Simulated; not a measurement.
Consider the silylene formation by 1,1-elimination: `C=C[SiH](O)Cl` → `C=CCl` + `O[SiH]`.

Calculated with an electronic-structure code (gas phase, PBE0-D4/def2-TZVP geometries, no zero-point term in ΔE). CCSD(T)/CBS is the MP2 limit (def2-TZVPP, def2-QZVPP) plus CCSD(T) − MP2 in def2-TZVPP, frozen cores. This one scheme is used for every species. One conformer a species, not always the lowest.

```json
{"species": "`C=C[SiH](O)Cl`", "HF/def2-TZVPP energy (Eh)": "-902.12694"}
{"species": "`C=CCl`", "HF/def2-TZVPP energy (Eh)": "-536.99605"}
{"species": "`O[SiH]`", "HF/def2-TZVPP energy (Eh)": "-364.99429"}
```

Work out ΔE.

ΔE = (-536.99605) + (-364.99429) − (-902.12694) = 0.13660 Eh = +358.6 kJ/mol. CCSD(T)/CBS gives +359.9 kJ/mol.

Largest T1 diagnostic among the species: 0.016.

From PBE to PBE0 (25 % exact exchange), in def2-TZVPP and without D4, ΔE moves by +22.6 kJ/mol. Leaving LDA and LC-ωPBE aside and taking each functional with its dispersion term where it has one, the values, not all of them listed here, spread over 53.4 kJ/mol, from BLYP-D4 to r2SCAN0-D4. LDA lies +31.7 kJ/mol from PBE without D4. The D4 term adds +16.7 kJ/mol with B3LYP and +9.1 kJ/mol with PBE0; it sums over pairs of atoms, weighted by their polarisabilities, and B3LYP, whose exchange is more repulsive, gets the larger term.

B3LYP here is the variant with VWN-RPA as its local correlation; programs differ in this.

Wall-clock times of runs on species here (4 to 10 atoms): BLYP-D4/def2-TZVPP single point (3 runs), 0.3 to 1.7 s each; r2SCAN0-D4/def2-TZVPP single point (3 runs), 0.7 to 3.7 s each; CCSD(T)/def2-TZVPP single point (3 runs), 1 to 96 s each; CCSD(T)/def2-QZVPP single point (2 runs), 8.5 to 41 s each. They ran on 4 threads of Arm Neoverse V2 or Intel Xeon Platinum 8488C (where recorded). Some hosts were shared, and the program was a development build.
